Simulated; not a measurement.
Results of a calculation; reference values are marked as such.
Sg III, configuration [Rn] 5f14 6d(up 2.625, down 0.375) 7s(up 0.5, down 0.5) (fractional occupations, a model configuration).

Code: a radial shooting solver on a logarithmic mesh with Libxc functionals. Model: scalar-relativistic Kohn-Sham, r2SCAN, spin-polarised, spherical densities, finite nucleus; meta-GGA in the generalised Kohn-Sham scheme; Fermi nuclear charge, rms radius 5.97 fm (estimated from 0.836 A^(1/3) + 0.57 fm).

Energy parts (eV):
| part | energy |
|---|---|
| total | -1100932.77 |
| kinetic | 1394869.60 |
| electron-nucleus | -2876569.25 |
| Hartree | 397461.33 |
| exchange-correlation | -16694.45 |

Orbitals (lengths in bohr, moments of r in powers of bohr):
[
 {"orbital": "1s down", "occ.": "1", "eigenvalue (eV)": "-165888.6", "<1/r>": "163.2"},
 {"orbital": "1s up", "occ.": "1", "eigenvalue (eV)": "-165888.6", "<1/r>": "163.2"},
 {"orbital": "2s up", "occ.": "1", "eigenvalue (eV)": "-32938.87", "<1/r>": "38.59"},
 {"orbital": "2s down", "occ.": "1", "eigenvalue (eV)": "-32938.78", "<1/r>": "38.59"},
 {"orbital": "2p up", "occ.": "3", "eigenvalue (eV)": "-25674.33", "<1/r>": "29.10"},
 {"orbital": "2p down", "occ.": "3", "eigenvalue (eV)": "-25674.25", "<1/r>": "29.10"},
 {"orbital": "3s up", "occ.": "1", "eigenvalue (eV)": "-8714.951", "<1/r>": "13.95"},
 {"orbital": "3s down", "occ.": "1", "eigenvalue (eV)": "-8714.949", "<1/r>": "13.95"},
 {"orbital": "3p up", "occ.": "3", "eigenvalue (eV)": "-6754.142", "<1/r>": "11.36"},
 {"orbital": "3p down", "occ.": "3", "eigenvalue (eV)": "-6754.139", "<1/r>": "11.36"},
 {"orbital": "3d up", "occ.": "5", "eigenvalue (eV)": "-5416.220", "<1/r>": "10.31"},
 {"orbital": "3d down", "occ.": "5", "eigenvalue (eV)": "-5416.180", "<1/r>": "10.31"},
 {"orbital": "4s up", "occ.": "1", "eigenvalue (eV)": "-2426.824", "<1/r>": "6.107"},
 {"orbital": "4s down", "occ.": "1", "eigenvalue (eV)": "-2426.779", "<1/r>": "6.107"},
 {"orbital": "4p up", "occ.": "3", "eigenvalue (eV)": "-1789.252", "<1/r>": "5.123"},
 {"orbital": "4p down", "occ.": "3", "eigenvalue (eV)": "-1789.222", "<1/r>": "5.123"},
 {"orbital": "4d up", "occ.": "5", "eigenvalue (eV)": "-1276.975", "<1/r>": "4.600"},
 {"orbital": "4d down", "occ.": "5", "eigenvalue (eV)": "-1276.931", "<1/r>": "4.600"},
 {"orbital": "4f up", "occ.": "7", "eigenvalue (eV)": "-780.3598", "<1/r>": "4.249"},
 {"orbital": "4f down", "occ.": "7", "eigenvalue (eV)": "-780.3145", "<1/r>": "4.249"},
 {"orbital": "5s up", "occ.": "1", "eigenvalue (eV)": "-603.2723", "<1/r>": "2.846"},
 {"orbital": "5s down", "occ.": "1", "eigenvalue (eV)": "-603.1208", "<1/r>": "2.846"},
 {"orbital": "5p up", "occ.": "3", "eigenvalue (eV)": "-396.4901", "<1/r>": "2.381"},
 {"orbital": "5p down", "occ.": "3", "eigenvalue (eV)": "-396.3762", "<1/r>": "2.380"},
 {"orbital": "5d up", "occ.": "5", "eigenvalue (eV)": "-215.1942", "<1/r>": "2.020"},
 {"orbital": "5d down", "occ.": "5", "eigenvalue (eV)": "-215.1118", "<1/r>": "2.020"},
 {"orbital": "6s up", "occ.": "1", "eigenvalue (eV)": "-110.6355", "<1/r>": "1.239"},
 {"orbital": "6s down", "occ.": "1", "eigenvalue (eV)": "-110.0725", "<1/r>": "1.247"},
 {"orbital": "6p up", "occ.": "3", "eigenvalue (eV)": "-60.0602", "<1/r>": "0.9485"},
 {"orbital": "6p down", "occ.": "3", "eigenvalue (eV)": "-58.6553", "<1/r>": "0.9601"},
 {"orbital": "5f up", "occ.": "7", "eigenvalue (eV)": "-48.6247", "<1/r>": "1.521"},
 {"orbital": "5f down", "occ.": "7", "eigenvalue (eV)": "-48.3402", "<1/r>": "1.528"},
 {"orbital": "7s up", "occ.": "0.5", "eigenvalue (eV)": "-22.3404", "<1/r>": "0.4827"},
 {"orbital": "6d up", "occ.": "2.625", "eigenvalue (eV)": "-20.9652", "<1/r>": "0.6231"},
 {"orbital": "7s down", "occ.": "0.5", "eigenvalue (eV)": "-20.6853", "<1/r>": "0.4640"},
 {"orbital": "6d down", "occ.": "0.375", "eigenvalue (eV)": "-18.9790", "<1/r>": "0.6190"}
]

The highest occupied level is 6d down at -18.979 eV. Summed over all electrons, <r^2> = 60.69 bohr^2, which gives a Langevin (diamagnetic) susceptibility term of -48.1 x 10^-6 cm^3/mol. Spin moment in Bohr magnetons: 2.25.

Time and hardware: the run behind this took 0.44 s of wall time on one thread (processor not recorded).
